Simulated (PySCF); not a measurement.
## Structure elucidation problem

Molecular formula: C$_{7}$H$_{9}$N. Simulated spectra:

1H NMR (500 MHz, computed): δ 8.85 (s, 1H), 8.83 (d, 1H), 7.72 (d, 1H), 7.37 (m, 1H), 2.63 (q, 2H), 1.22 (t, 3H).

13C{1H} NMR (computed): δ 155.4, 153.2, 145.5, 140.9, 128.3, 32.1, 22.5.

Calculated, not measured (PySCF 2.14.0 with density-fitted response routines): GIAO PBE0/pcSseg-1 shieldings, structure optimised with GFN2-xTB. Averaged over atoms made equivalent by symmetry, fast rotation or ring inversion, non-relativistic Hamiltonian, single conformer, isolated molecule.

Referencing at the same level of theory: TMS for 1H (σ = 31.72 ppm) and 13C (σ = 186.93 ppm).

**Question.** Which candidate is it?
A. C=N[C@]12C[C@@H]3[C@H](C1)[C@@H]32
B. CC=C=C[C@H](C)C#N
C. CCc1cccnc1
D. NCc1ccccc1

**Answer.** C. 

The formula gives 4 degrees of unsaturation (1 ring in the answer). 7 carbon signals for 7 carbons: no two carbons are equivalent. Carbon types of the structure: 1 × C, 4 × CH, 1 × CH2, 1 × CH3, which accounts for all hydrogens. δC 155.4, 153.2: aromatic CH next to a ring nitrogen; the adjacent pyridine-type nitrogen withdraws density from it. δC 145.5: substituted aromatic carbon. δC 140.9, 128.3: aromatic CH. δH 8.85, 8.83: hydrogen on an aromatic CH next to a ring nitrogen; ring current plus the neighbouring ring nitrogen. δH 2.63: hydrogen on an sp3 CH2 on an aromatic ring; benzylic-type position, deshielded by the ring.

The others: CC=C=C[C@H](C)C#N would give 5 signals for carbon-bound and other non-exchanging H, not 6; C=N[C@]12C[C@@H]3[C@H](C1)[C@@H]32 would give 5 carbon signals, not 7; NCc1ccccc1 would give 5 carbon signals, not 7.

Shifts are as computed. Against solution values, carbons near 30 ppm lie about +3 ppm off and those near 130 ppm about +5 ppm. Of 1211 compounds with measured shifts, 218 miss one by over three times the rms of a fit or turn the order of signals round; such compounds aren't used in these exercises. No couplings were computed; multiplicities are counted from neighbouring protons, with m where these are inequivalent, close in shift, in a saturated or five-membered ring or joined by F or P, and br s for small geminal =CH2 splittings.

Cost: 4 timed runs behind this (PBE0/pcSseg-1 NMR shielding; inputs of 17 atoms) took 25 to 99 s of wall time each, on one thread (processor not recorded).
